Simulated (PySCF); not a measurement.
IPb (SMILES [I][Pb+]), charge +1, singlet, at a GFN2-xTB geometry (such geometries of metal compounds can be far from the true shape) (core potentials on I, Pb).

PySCF was given this input:
```python
from pyscf import gto, scf, dft

mol = gto.Mole()
mol.atom = '''
    Pb   -0.000000   -0.000000   -1.039091
    I     0.000000    0.000000    1.607650
'''
mol.basis = 'def2-svp'
mol.ecp = {'I': 'def2-svp', 'Pb': 'def2-svp'}
mol.charge = 1
mol.spin = 0
mol.verbose = 4
mol.build()

mf = dft.RKS(mol)
mf.xc = 'blyp'
mf.disp = 'd3bj'
mf.kernel()
mf.analyze()
```

Question: Estimate the HOMO energy that PySCF with BLYP-D3BJ/def2-SVP returns for this input.

Answer: -12.00 eV

Question: Predict the number of basis functions from BLYP-D3BJ/def2-SVP.

Answer: 52

Question: Give the total energy at the level BLYP-D3BJ/def2-SVP.

Answer: -490.3002 Eh

Question: Give the HOMO-LUMO gap at the level BLYP-D3BJ/def2-SVP.

Answer: 2.93 eV

Question: Estimate the nuclear repulsion energy that BLYP-D3BJ/def2-SVP returns for this input.

Answer: 109.9645 Eh
